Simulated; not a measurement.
Ideal-gas functions of `F[SiH]1[O][SnH2]1` at 298.15 K and 1 bar, from a frequency run at PBE0-D4/def2-TZVP.

Molar mass 184.82 g/mol, point group C1 (symmetry number 1), electronic degeneracy 1, moments of inertia 55.334, 319.827, 343.461 u Å². Harmonic wavenumbers (cm⁻¹, unscaled): 142, 258, 297, 359, 386, 465, 533, 685, 747, 835, 863, 1046, 1918, 1929, 2248.

Use S(trans) = R[1.5 ln M + 2.5 ln T − 1.1517]; rotational temperatures θ = 24.2544 K / I; S(rot) = R[ln(√π/σ · √(T³/θAθBθC)) + 1.5]; for each mode x = 1.438777 ν̃/T, S = R[x/(eˣ − 1) − ln(1 − e⁻ˣ)] and H = RT x/(eˣ − 1); 1 cm⁻¹ = 0.0119627 kJ/mol; R = 8.31446 J/(mol·K).

Question: By hand: the entropy, in J/(mol·K).

Answer: Translation 173.9. Rotation: θ = 0.4383, 0.0758, 0.0706 K, giving 113.5. Vibration, mode by mode: 11.62, 7.01, 6.00, 4.71, 4.25, 3.15, 2.43, 1.36, 1.07, 0.76, 0.68, 0.32, 0.01, 0.01, 0.00, in all 43.4. Electronic 0.0. Sum 330.8 J/(mol·K).

Question: By hand: H − E and G − E in kJ/mol, counted from the electronic energy.

Answer: Zero-point energy ½ × 12711 × 0.0119627 = 76.0; thermal vibration 8.0; translation, rotation and pV give 4 RT = 9.9. H − E = 93.9 kJ/mol, and G − E = 93.9 − 298.15 × 330.8/1000 = -4.7 kJ/mol.

Vibration gives 13 % of the entropy, 11.6 J/(mol·K) of it from the mode under 150 cm⁻¹: soft modes count most, and the harmonic formula is weakest for them. The sum counts one conformer and one mirror image; others add a mixing term.

Wall times of runs on this molecule (7 atoms): PBE0-D4/def2-TZVP relaxation, 29 s; PBE0-D4/def2-TZVP vibrational analysis, 1.9 min. They ran on 2 threads of Arm Neoverse V2. The hosts were shared, and the program was a development build.
